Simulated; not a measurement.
Values are calculated unless marked as measured or tabulated.
Kinetic energies: the exact non-interacting value of the Kohn-Sham orbitals and orbital-free approximations, as 100 (|E| - |E exact|)/|E exact|, negative where the magnitude is too small. Species: Fm99+ 1s1; Gd3+ [Xe] 4f7; C3+ [He] 2s1. Level of theory: non-relativistic Kohn-Sham, exchange-only PBE, spin-polarised, spherical densities, point nucleus (a radial shooting solver on a logarithmic mesh with Libxc functionals). Every spin shell is full or empty, so the densities are truly spherical. Functionals are evaluated on that one density, not self-consistently.

| functional | Fm99+ | Gd3+ | C3+ |
|---|---|---|---|
| exact (hartree) | 4999.34 | 10818.7 | 34.6737 |
| Thomas-Fermi | -8.22 | -4.99 | -9.96 |
| von Weizsacker | 0.00 | -61.70 | -5.50 |
| TF + vW | +91.78 | +33.31 | +84.54 |
| TF + vW/9 | +2.89 | -0.73 | +0.54 |
| TF + vW/5 | +11.78 | +2.67 | +8.94 |
| LC94 | +2.37 | -0.01 | +0.35 |
| APBEK | +2.21 | +0.03 | +0.31 |
| revAPBEK | +3.11 | +0.19 | +1.13 |
| Perdew 92 | +2.92 | -0.73 | +0.56 |
| Thakkar | +2.56 | -0.73 | +0.56 |
| Pearson | -2.21 | -0.92 | -3.96 |
| LKT | +62.81 | +17.38 | +55.84 |
| PG1 | +55.51 | +13.58 | +48.51 |
| DePristo-Kress | +3.11 | -0.20 | -0.12 |
| Ernzerhof | +6.88 | -0.49 | +3.32 |

Cost: 3 timed runs behind this took 0.04 to 0.25 s of wall time each, on one thread (processor not recorded).
